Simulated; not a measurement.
Values are calculated unless marked as measured or tabulated.
Kinetic energies: the exact non-interacting value of the Kohn-Sham orbitals and orbital-free approximations, as 100 (|E| - |E exact|)/|E exact|, negative where the magnitude is too small. Species: Mc [Rn] 5f14 6d10 7s2 7p3; Ar [Ar]; Tl3+ [Xe] 4f14 5d10. Level of theory: non-relativistic Kohn-Sham, exchange-only PBE, spin-polarised, spherical densities, point nucleus (a radial shooting solver on a logarithmic mesh with Libxc functionals). Every spin shell is full or empty, so the densities are truly spherical. Functionals are evaluated on that one density, not self-consistently.

\begin{tabular}{lrrr}
functional & Mc & Ar & Tl3+ \\ \hline
exact (hartree) & 43581.9 & 526.643 & 18958.8 \\
Thomas-Fermi & -4.10 & -7.06 & -4.60 \\
von Weizsacker & -68.68 & -41.56 & -64.74 \\
TF + vW & +27.22 & +51.38 & +30.66 \\
TF + vW/9 & -0.62 & -0.56 & -0.68 \\
TF + vW/5 & +2.16 & +4.63 & +2.45 \\
APBEK & +0.05 & +0.28 & +0.05 \\
Perdew 92 & -0.62 & -0.55 & -0.67 \\
Thakkar & -0.87 & -0.10 & -0.78 \\
PG1 & +10.79 & +23.46 & +12.35 \\
\end{tabular}

Time and hardware: 3 timed runs behind this took 0.31 to 0.75 s of wall time each, on one thread (processor not recorded).
